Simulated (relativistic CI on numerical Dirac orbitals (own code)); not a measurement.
## Mt101+: sensitivity of the levels to the model

Base calculation: Dirac-Coulomb-Breit CI, orbitals from a KLI potential per configuration, a model potential for QED, unscaled Slater integrals.

CI space (outside the closed core 1s2): 2s2.2p4, 2s.2p5, 2p6, 2s2.2p3.3s, 2s2.2p3.3p, 2s2.2p3.3d, 2p5.3s, 2p5.3p, 2s.2p4.3s, 2p5.3d, 2s.2p4.3p, 2s2.2p3.4s, 2s2.2p3.4p, 2s2.2p2.3s2, 2s.2p4.3d, 2s2.2p3.4d, 2s2.2p3.4f, 2s2.2p2.3s.3p, 2s2.2p3.5s, 2s2.2p2.3s.3d, 2s2.2p3.5p, 2s2.2p2.3p2, 2s2.2p3.5d, 2s2.2p3.5f, 2s2.2p3.5g, 2s2.2p2.3p.3d, 2s2.2p2.3d2, 2s.2p3.3s2, 2s.2p4.4s, 2s.2p4.4p, 2s.2p3.3s.3p, 2s.2p4.4d, 2s.2p4.4f, 2s.2p3.3s.3d, 2s.2p3.3p2, 2s.2p3.3p.3d. Levels of other configurations are missing.

Variants: (1) QED terms removed; (2) configuration mixing switched off. Shifts of the energy above 2s2.2p4 3P_2, in eV, for the lowest level and the first level of each name with at least 55 % of one term (blank where a level changes its place among those of its configuration and J or its character, or is not in the variant):

```csv
Level,Base,Δ(1),Δ(2)
2s2.2p4 3P_2,0.0,0.0,0.0
2s2.2p4 1S_0,113.5,+0.1,+1.5
2s2.2p4 3P_1,9540.6,+7.8,-2.8
2s2.2p4 1D_2,9551.4,+7.8,-2.9
2s.2p5 3P°_2,10283.8,+71.7,-1.7
2s.2p5 1P°_1,10440.9,+71.8,-1.1
2s2.2p4 3P_0,19208.3,+16.3,+3.8
2s.2p5 3P°_0,19875.4,+79.7,-3.4
2s.2p5 3P°_1,19917.3,+79.7,-3.2
2p6 1S_0,20798.9,+143.3,-10.5
2s2.2p3.3p 3P_0,21045.1,+14.3,-0.5
2s2.2p3.3d 3P°_0,21168.9,+20.3,-0.7
2s2.2p3.3s 3D°_3,27505.7,+2.7,-2.7
2s2.2p3.3s 3S°_1,27513.2,+2.6,-2.9
```

At this charge energies of transitions that change n are usually good to better than 1 %, and those within a shell (Δn = 0) to a few per cent.

Ionisation energy from the two ground configurations alone: base 37752.8 eV; QED terms removed 37773.5 eV. The NIST ASD value (theoretical) is 37800 eV.

LS names give the leading component of a level, which can be under half, so a name can repeat, a term be missing and a line seem to break the LS rules.

Cost: 3 timed runs behind this took 1.9 to 6 s of wall time each, on one thread (processor not recorded).
